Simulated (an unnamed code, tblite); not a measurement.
Removing and adding an electron: NbCl2Me3 (C₃H₉Cl₂Nb). Charge 0, multiplicity 1. Geometry: r2SCAN-D4/def2-SVP. The unnamed code, gas phase; energy differences of separate SCF runs; the oxidised species was run as a doublet alone; the reduced species was run as a doublet alone.

```xyz
15

Nb   -0.007    0.008    0.004
Cl   -1.247    1.801    0.839
Cl    1.236   -1.785   -0.830
C    -1.735   -0.720   -1.035
H    -1.672   -0.299   -2.057
H    -2.670   -0.375   -0.566
H    -1.735   -1.819   -1.106
C     0.406   -0.657    2.000
H     1.408   -1.107    2.078
H    -0.349   -1.436    2.221
H     0.302    0.157    2.734
C     1.328    1.378   -0.964
H     2.128    1.592   -0.230
H     0.823    2.323   -1.222
H     1.783    0.939   -1.865
```

In the def2 sets Nb takes a core potential; there is no spin–orbit coupling. The xTB rows come from tblite. B3LYP takes the VWN-RPA correlation. Correlated methods freeze 13 core orbitals; core or outer-core shells of Nb are correlated, in sets that lack core-valence functions. The rows differ in basis, and correlated rows in double-zeta sets carry the largest basis error. In CCSD on the charge 1 doublet the largest single amplitude is 0.30, so its Hartree–Fock determinant may place the open shell otherwise than the density functionals do. HOMO above LUMO, or a gap near zero within one spin, warns that the state may not be the lowest or that an electron is smeared out.

| level | −HOMO (eV) | vertical IE (eV) | −LUMO (eV) | vertical EA (eV) | HOMO–LUMO gap (eV) | IE − EA (eV) | remarks |
| --- | --- | --- | --- | --- | --- | --- | --- |
| GFN1-xTB | 11.91 | 14.28 | 10.22 | 7.75 | 1.69 | 6.53 | – |
| GFN2-xTB | 10.99 | 13.42 | 8.78 | 6.31 | 2.21 | 7.10 | – |
| HF/def2-SVP | – | 9.54 | – | – | – | – | test for broken spin undecided (singlet) |
| PBE-D4/def2-TZVP | 6.98 | 9.56 | 3.78 | – | 3.20 | – | gap within one spin near zero (+1 doublet) |
| PBE-D4/def2-TZVPD | 6.99 | – | 3.81 | 1.29 | 3.19 | – | HOMO above zero (-1 doublet), gap within one spin near zero (-1 doublet) |
| B3LYP-D4/def2-TZVP | 8.09 | 9.97 | 3.13 | – | 4.96 | – | – |
| B3LYP-D4/def2-TZVPD | 8.10 | – | 3.15 | 1.56 | 4.94 | – | HOMO above zero (-1 doublet) |
| PBE0-D4/def2-TZVP | 8.32 | 9.98 | 2.93 | – | 5.39 | – | – |
| PBE0-D4/def2-TZVPD | 8.32 | – | 2.94 | 1.57 | 5.38 | – | – |
| MP2/def2-SVP | – | 10.24 | – | – | – | – | test for broken spin undecided (singlet) |
| CCSD/def2-SVP | – | 10.06 | – | – | – | – | test for broken spin undecided (singlet) |
| CCSD(T)/def2-SVP | – | 9.94 | – | – | – | – | test for broken spin undecided (singlet) |

   A HOMO above zero means that the electron is unbound at that level or that self-interaction error raises the level; the energy of removing that electron tells which. Raw xTB energy differences between charge states are shifted by several eV; the methods need an empirical correction for them.

Cost: 20 timed runs behind this (inputs of 15 atoms), on 1 to 2 threads of AMD EPYC 7R13, plus one NVIDIA H100 GPU for 8 of the runs. Of these: PBE-D4/def2-TZVP single point in the unnamed code (2 runs), 5.5 to 15 s each on 2 threads; PBE0-D4/def2-TZVPD single point in the unnamed code (2 runs), 4.8 to 18 s each on one NVIDIA H100 GPU, with 2 threads; B3LYP-D4/def2-TZVPD single point in the unnamed code (2 runs), 7.5 to 18 s each on one NVIDIA H100 GPU, with 2 threads; B3LYP-D4/def2-TZVP single point in the unnamed code (2 runs), 13 to 45 s each on 2 threads; PBE0-D4/def2-TZVP single point in the unnamed code (2 runs), 9 s to 1.9 min each on 2 threads. The hosts and some GPUs were shared, so the times are rough. The unnamed code was a development build.
